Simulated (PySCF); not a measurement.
## Vertical excitation energies

Species: C10H15N.
InChI=1S/C10H15N/c1-2-9-5-3-4-8-11(9)10-6-7-10/h2,5,10H,1,3-4,6-8H2

Computed with PySCF, TDDFT CAM-B3LYP/def2-SVPD, vertical, gas phase, core orbitals frozen in the response. Geometry: PBE0-D3(BJ)/def2-SVP, one conformer, isolated molecule.

Task: List the vertical singlet excitations with oscillator strengths and describe the spectrum.

Result: 

```csv
state,E (eV),ν̃ (cm⁻¹),f,"main configurations (H = HOMO, L = LUMO)"
S1,4.47,36040,0.112,H→L (98%)
S2,5.39,43460,0.018,H→L+1 (80%)
S3,5.82,46910,0.024,"H→L+3 (42%), H→L+2 (32%), H→L+4 (20%)"
S4,5.89,47530,0.011,"H→L+2 (47%), H→L+3 (37%)"
S5,6.03,48670,0.0039,"H→L+4 (58%), H→L+6 (12%), H→L+1 (9%)"
S6,6.39,51560,0.134,"H→L+8 (43%), H→L+5 (26%)"
S7,6.54,52780,0.235,H-1→L (88%)
S8,6.59,53130,0.036,"H→L+6 (47%), H→L+5 (32%)"
S9,6.67,53830,0.037,"H→L+5 (21%), H→L+8 (21%), H→L+7 (18%)"
S10,6.75,54430,0.035,"H→L+9 (40%), H→L+7 (34%)"
```

Triplets (Tamm–Dancoff): T1 3.06 eV, H→L (80%); T2 4.33 eV, H-1→L (53%), H-3→L (8%); T3 5.31 eV, H→L+1 (77%); T4 5.56 eV, H→L+2 (22%), H→L+8 (16%), H→L (12%).

The lowest singlet lies at 4.47 eV (277 nm, ultraviolet) and is of moderate strength; its leading configuration is HOMO→LUMO (98%). The strongest level in the table is S7 at 6.54 eV (189 nm, f = 0.235). Löwdin shares by element: HOMO carbon 47% or more, nitrogen 26% (atoms not listed hold the other 26%); LUMO carbon 68% or more (atoms not listed hold the other 32%). The oscillator strengths of these states sum to 0.646; summed over the whole spectrum of an exact calculation they would give the number of electrons, 82 (Thomas–Reiche–Kuhn). Weighted by f, the mean energy of these states is 6.10 eV. The listed states span 2.28 eV, and the widest gap between neighbours is 0.92 eV (S1 to S2). Only the lowest 10 singlets were computed, as vertical energies without vibronic structure.

Run time: the TDDFT CAM-B3LYP/def2-SVPD run behind this (26 atoms in its input) took 86 s of wall time on 2 threads of AMD EPYC 7B13, with a peak memory of 2.2 GiB. The host was shared with other jobs, which can slow a run.
